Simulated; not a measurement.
`ClC[SiH](Cl)I` + H₂ → `Cl[SiH2]I` + `CCl`  (hydrogenolysis of the Si–C bond)

Calculated with an electronic-structure code (gas phase, PBE0-D4/def2-TZVP geometries, no zero-point term in ΔE). CBS: MP2 limit from def2 TZ/QZ plus the TZ coupled-cluster correction, frozen cores. This one scheme is used for every species. DFT in def2-TZVPP. HSE06 is defined as in plane-wave codes. Elements past krypton have def2 core potentials. For I outer-core shells are correlated without core-valence functions, which leaves a few kJ/mol of doubt a bond. Each species was taken in one conformer, which may not be the lowest.

`ClC[SiH](Cl)I`:

```xyz
8

Cl    1.402    0.764    1.626
C     0.482    0.891    0.108
Si   -0.315   -0.762   -0.262
Cl   -1.158   -0.629   -2.125
I    -2.012   -1.260    1.394
H     1.176    1.162   -0.689
H    -0.259    1.683    0.217
H     0.683   -1.849   -0.269
```

H₂:

```xyz
2

H     0.090   -0.187    0.310
H    -0.090    0.187   -0.310
```

`Cl[SiH2]I`:

```xyz
5

Cl    1.506   -0.061   -1.318
Si    0.024    0.175    0.068
I    -1.343   -1.825    0.219
H    -0.837    1.298   -0.354
H     0.649    0.414    1.385
```

`CCl`:

Cartesian coordinates in Å:
```
C -0.060 0.122 -0.053
Cl 0.667 -1.363 0.587
H -0.421 0.720 0.781
H -0.885 -0.148 -0.708
H 0.699 0.669 -0.608
```

```
             level  ΔE (kJ/mol)  difference from CCSD(T)/CBS
         r2SCAN-D4        -18.0                         -0.2
            B97M-V        -23.5                         -5.7
          HSE06-D4        -20.3                         -2.5
      CAM-B3LYP-D4        -25.3                         -7.5
          PBE-QIDH        -23.2                         -5.4
             BHLYP        -41.1                        -23.3
       HF/def2-SVP        -57.2                        -39.4
     HF/def2-QZVPP        -55.3                        -37.5
SCS-MP2/def2-QZVPP        -20.1                         -2.3
     MP2/CBS(def2)         -8.8                          9.0
       CCSD(T)/CBS        -17.8                            0
```

Largest T1 diagnostic among the species: 0.009.

In def2-TZVPP, CCSD(T) changes the Hartree–Fock value by +33.4 kJ/mol (the triples alone add +6.5 kJ/mol) and MP2 changes it by +42.3 kJ/mol. The D4 term adds +17.3 kJ/mol with B3LYP and +9.6 kJ/mol with PBE0; it sums over pairs of atoms, weighted by their polarisabilities, and B3LYP, whose exchange is more repulsive, gets the larger term. Leaving LDA and LC-ωPBE aside and taking each functional with its dispersion term where it has one, the values, not all of them listed here, spread over 18.6 kJ/mol, from B2PLYP to revPBE-D4. LDA lies +11.5 kJ/mol from PBE without D4.

B3LYP here is the variant with VWN-RPA as its local correlation; programs differ in this.

CCSD(T)/CBS has its own doubt, a few kJ/mol and more with outer-core shells, so smaller differences from it don't rank the levels.

Wall times of runs on species here (2 to 8 atoms): CCSD(T)/def2-SVP single point (4 runs), 0.1 to 7.5 s each on 2 to 4 threads; PBE0-D4/def2-TZVPP single point (4 runs), 0.05 to 8.5 s each on 2 to 4 threads; B3LYP-D4/def2-TZVPP single point (4 runs), 0.1 to 8 s each on 2 to 4 threads; LC-wPBE/def2-TZVPP single point, 3.5 s on 4 threads; PBE0-D4/def2-TZVP relaxation (4 runs), 0.15 to 37 s each on 2 to 4 threads; PBE0-D4/def2-TZVP vibrational analysis (4 runs), 0.15 s to 2.9 min each on 2 to 4 threads. The processor wasn't recorded. The program was a development build.
